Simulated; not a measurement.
Reaction (redistribution): `C[O][Al]([NH2])[SiH3]` + `[OH][Sc]([Cl])[Cl]` → `C[O][Al]([OH])[SiH3]` + `[NH2][Sc]([Cl])[Cl]`

Computed with an electronic-structure code on PBE0-D4/def2-TZVP structures; ΔE is electronic, products minus reactants. CCSD(T)/CBS adds triple-zeta CCSD(T) − MP2 to the extrapolated MP2 energy (def2 sets, frozen cores). Functionals use def2-TZVPP. B3LYP here is the variant with VWN-RPA as its local correlation; programs differ in this. For Sc outer-core shells are correlated without core-valence functions, which leaves a few kJ/mol of doubt a bond. Scalar relativity is left out up to krypton. Each species was taken in one conformer, which may not be the lowest.

`C[O][Al]([NH2])[SiH3]`:

Z-matrix (Å, degrees):
```
C
O 1 1.395
H 1 1.095 2 110.3
H 1 1.099 2 112.8 3 120.5
H 1 1.095 2 110.3 3 -119.0
Al 2 1.689 1 134.7 3 -120.7
Si 6 2.445 2 121.4 1 -0.0
N 6 1.762 2 116.9 1 180.0
H 7 1.492 6 111.6 2 59.6
H 7 1.491 6 112.0 2 179.9
H 7 1.492 6 111.6 2 -59.8
H 8 1.006 6 124.2 2 -180.0
H 8 1.007 6 125.2 2 0.0
```

`[OH][Sc]([Cl])[Cl]`:

```xyz
5

O    -1.247    0.183   -0.495
Sc    0.434   -0.062    0.173
Cl    1.019   -2.115    1.017
Cl    1.920    1.687    0.148
H    -2.126    0.308   -0.843
```

`C[O][Al]([OH])[SiH3]`:

```xyz
12

C    -0.132   -1.349   -1.729
O    -0.709   -1.203   -0.465
Al   -0.554   -0.127    0.823
O    -1.504   -0.366    2.202
Si    0.983    1.766    0.789
H     0.609   -0.569   -1.947
H     0.368   -2.320   -1.805
H    -0.904   -1.307   -2.504
H    -2.131   -1.083    2.294
H     1.973    1.679    1.899
H     1.746    1.821   -0.490
H     0.255    3.058    0.934
```

`[NH2][Sc]([Cl])[Cl]`:

Cartesian coordinates in Å:
```
N 0.538 -0.859 0.459
Sc -0.400 0.640 -0.342
Cl 0.110 2.723 0.489
Cl -1.895 0.129 -2.013
H 1.223 -0.800 1.202
H 0.423 -1.833 0.206
```

Is it downhill or uphill in electronic energy at CCSD(T)/CBS, and by how much? (Best estimate.)

The calculation gave: Uphill: ΔE = +4.8 kcal/mol.

What do these levels give: r2SCAN-D4, B3LYP-D4, ωB97X-V, r2SCAN, HF/def2-QZVPP, SCS-MP2/def2-QZVPP? (Best estimate.)

Computed: r2SCAN-D4 4.5, B3LYP-D4 4.3, ωB97X-V 5.1, r2SCAN 4.4, HF/def2-QZVPP 5.2, SCS-MP2/def2-QZVPP 4.9 kcal/mol.

Largest T1 diagnostic among the species: 0.015.

Wall times of runs on species here (5 to 13 atoms): PBE0-D4/def2-TZVPP single point (4 runs), 0.85 to 4.4 s each; B3LYP-D4/def2-TZVPP single point (4 runs), 1.4 to 6.5 s each; wB97X-V/def2-TZVPP single point (4 runs), 2.4 to 12 s each; MP2/def2-QZVPP single point (4 runs), 3.2 to 31 s each; PBE0-D4/def2-TZVP vibrational analysis (3 runs), 22 s to 1.9 min each; CCSD(T)/def2-TZVPP single point (4 runs), 16 s to 4.2 min each. They ran on 2 to 4 threads of Arm Neoverse V1 (where recorded). Some hosts were shared with other jobs. The program was a development build.
